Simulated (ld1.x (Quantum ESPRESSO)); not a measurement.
## Configuration tests for Ce (Z = 58) (TM)

cerium, norm-conserving Troullier–Martins (Kleinman–Bylander form), made with ld1.x (Quantum ESPRESSO) 7.5 (LDA (PZ), non-relativistic). Core [Kr] 4d10, reference 4f1 5s2 5p6 5d1 6s2 6p0. Waves: 5s (bound): rc 2.55 bohr; 5p (bound): rc 2.80 bohr; 4f (bound): rc 1.20 bohr; 5d (bound): rc 2.10 bohr. Local part: the d channel. Core correction: Bessel-smoothed model core, default radius (core density twice the valence density).

Occupied shells without a wave of their own: 6s. They enter only through the test configuration that unscreens the potential, and ld1.x also counts them in the model core charge.

Energies are relative to the spin-unpolarised reference configuration 4f1 5s2 5p6 5d1 6s2 6p0; without spin polarisation the order of configurations can differ from experiment. Not all tests gave a result: 4 of 9 tests not solved or not reliable. The frozen-core shift is the all-electron ΔE with the core orbitals held at their reference shape minus the fully relaxed ΔE.

ld1.x takes every shell without a wave as core, so the model core holds the 6s electrons as well and exchange and correlation see them twice. This cancels in the reference configuration, but the file is broken for other ones, and its errors say nothing about a proper core correction.

| valence configuration | charge | ΔE all-electron (eV) | error AE − PS (meV) | frozen-core shift (meV) |
| --- | --- | --- | --- | --- |
| 4f1 5s2 5p6 5d1 6s1 6p0 | +1 | 5.943 | -17 | 0.0 |
| 4f1 5s2 5p6 5d0 6s0 6p0 | +3 | 36.624 | -525 | +1.3 |
| 4f1 5s2 5p6 5d0 6s2 6p0 | +1 | 7.304 | -31 | +0.1 |
| 4f0 5s2 5p6 5d1 6s2 6p0 | +1 | 16.635 | +245 | +518 |
| 4f0 5s2 5p6 5d0 6s0 6p0 | +4 | 78.482 | +108 | +652 |

Levels in the configuration 4f0 5s2 5p6 5d0 6s0 6p0:

```csv
level,all-electron (eV),pseudo (eV)
5s,-75.057,-74.826
5p,-59.756,-59.334
```

These tests converged, but a pseudo level misses the all-electron one widely, so the file describes the atom poorly there or has found another state: 4f1 5s2 5p6 5d0 6s0 6p0: empty 6p by 2.8 eV; 4f0 5s2 5p6 5d0 6s0 6p0: empty 6p by 4.4 eV.

Run time: the run behind this took 3.3 s on one thread (processor not recorded).
